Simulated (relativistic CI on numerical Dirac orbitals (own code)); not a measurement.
## Ts59+: computed level list

These numbers are calculated, not measured: Dirac-Coulomb-Breit CI, separate exchange-only KLI orbitals for each configuration, QED by a radiative potential, unscaled Slater integrals (own radial code, finite nucleus).

Configuration list (outside the closed core [Ar] 3d10): 4s²4p⁶4d¹⁰4f¹², 4s²4p⁶4d⁹4f¹³, 4s²4p⁶4d¹⁰4f¹¹5s, 4s²4p⁶4d⁸4f¹⁴, 4s²4p⁶4d¹⁰4f¹⁰5s², 4s²4p⁵4d¹⁰4f¹³, 4s²4p⁶4d¹⁰4f¹¹5p, 4s²4p⁶4d¹⁰4f¹⁰5s5p, 4s²4p⁶4d⁹4f¹²5s, 4s²4p⁶4d⁹4f¹¹5s², 4s²4p⁶4d¹⁰4f¹¹5d, 4s²4p⁶4d⁸4f¹³5s, 4s²4p⁴4d¹⁰4f¹⁴, 4s²4p⁶4d¹⁰4f¹⁰5s5d, 4s²4p⁶4d¹⁰4f¹⁰5p², 4s4p⁶4d¹⁰4f¹³, 4s²4p⁶4d⁹4f¹²5p, 4s²4p⁵4d⁹4f¹⁴, 4s²4p⁶4d¹⁰4f¹¹5f, 4s²4p⁶4d¹⁰4f¹¹6s, 4s²4p⁶4d¹⁰4f¹¹5g, 4s²4p⁵4d¹⁰4f¹¹5s², 4s²4p⁶4d⁸4f¹³5d, 4s²4p⁵4d¹⁰4f¹²5s, 4s²4p⁶4d¹⁰4f¹¹6d, 4p⁶4d¹⁰4f¹⁴, 4s4p⁶4d⁹4f¹⁴, 4s²4p⁶4d¹⁰4f¹¹7s, 4s²4p⁴4d¹⁰4f¹³5s, 4s²4p⁴4d¹⁰4f¹³5p, 4s4p⁵4d¹⁰4f¹⁴, 4p⁶4d¹⁰4f¹³5s. Levels of other configurations are missing.

```csv
No.,Configuration,Term,J,E (10³ cm⁻¹),%,Landé g,Lifetime (s)
41,4f¹¹(2D°)5s,¹D°,2,4476.9,40,0.992,7.60e-09
42,4f¹¹(2P°)5s,³P°,0,4478.9,75,,6.86e-09
43,4f¹¹(2P°)5s,³P°,1,4488.2,45,1.290,7.77e-09
44,4f¹¹(2I°)5s,³I°,7,4490.1,73,1.095,1.97e-08
45,4f¹¹(2I°)5s,³I°,6,4490.3,57,1.024,1.73e-10
46,4s²4p⁶4d⁹4f¹³,³H°,6,4491.7,99,1.155,8.14e-13
47,4f¹¹(2I°)5s,¹I°,6,4502.4,54,1.043,2.29e-09
48,4f¹¹(2I°)5s,³I°,5,4502.7,46,0.953,1.27e-08
49,4f¹¹(2L°)5s,³L°,9,4502.8,100,1.100,
50,4s²4p⁶4d⁹4f¹³,³F°,4,4509.8,62,1.142,3.52e-13
51,4f¹¹(4D°)5s,⁵D°,2,4511.5,37,1.093,1.76e-08
52,4f¹¹(2L°)5s,¹L°,8,4513.9,54,0.995,
53,4f¹¹(4D°)5s,⁵D°,4,4514.0,61,1.346,5.79e-10
54,4f¹¹(2D°)5s,³D°,1,4516.3,65,0.745,1.07e-08
55,4f¹¹(4D°)5s,³D°,2,4523.6,35,0.850,3.33e-08
56,4f¹¹(2F°)5s,³F°,3,4525.3,22,1.086,5.01e-08
57,4f¹¹(4D°)5s,³D°,3,4537.3,54,1.201,2.14e-08
58,4f¹¹(2H°)5s,³H°,4,4571.1,54,0.894,1.92e-08
59,4f¹¹(2G°)5s,³G°,5,4571.9,41,1.084,1.49e-08
60,4s²4p⁶4d⁹4f¹³,¹D°,2,4599.2,56,1.079,2.59e-13
61,4f¹¹(2G°)5s,³G°,3,4623.0,75,0.822,2.08e-08
62,4f¹¹(2G°)5s,³G°,4,4626.6,39,1.077,2.79e-08
63,4s²4p⁶4d⁹4f¹³,³G°,5,4666.9,88,1.166,1.35e-13
64,4s²4p⁶4d⁹4f¹³,³D°,3,4673.3,52,1.159,1.74e-13
65,4f¹¹(2F°)5s,³F°,2,4727.6,91,0.668,9.47e-08
66,4f¹¹(2F°)5s,³F°,3,4735.9,53,1.047,3.47e-08
67,4s²4p⁶4d⁹4f¹³,¹P°,1,4755.4,51,1.097,2.11e-13
68,4f¹¹(4I°)5s,⁵I°,5,4769.7,58,0.926,2.50e-08
69,4f¹¹(4I°)5s,⁵I°,6,4771.7,40,1.073,5.40e-08
70,4f¹¹(4I°)5s,⁵I°,4,4803.2,40,0.887,4.95e-08
```

Energies count from the lowest computed level; ° marks odd parity; lifetimes are radiative, by E1, M1, E2, M2 decay to levels of this space only; some are left blank where a channel outside the calculation adds to the decay or the decay crosses a small, uncertain gap. Percentages are summed over parent terms; the parents shown are those of the largest component, closed shells are left out there.

The mean weight of the leading LS term, summed over parents, in these 30 levels is 57 %, and that of the leading jj configuration (from the same eigenvectors) 99 %, so jj coupling describes them better and the LS labels are nominal.

At this charge energies of transitions that change n are usually good to better than 1 %, and those within a shell (Δn = 0) to a few per cent.

LS names give the leading component of a level, which can be under half, so a name can repeat, a term be missing and a line seem to break the LS rules.

The run behind this took 12 s on one thread (processor not recorded).
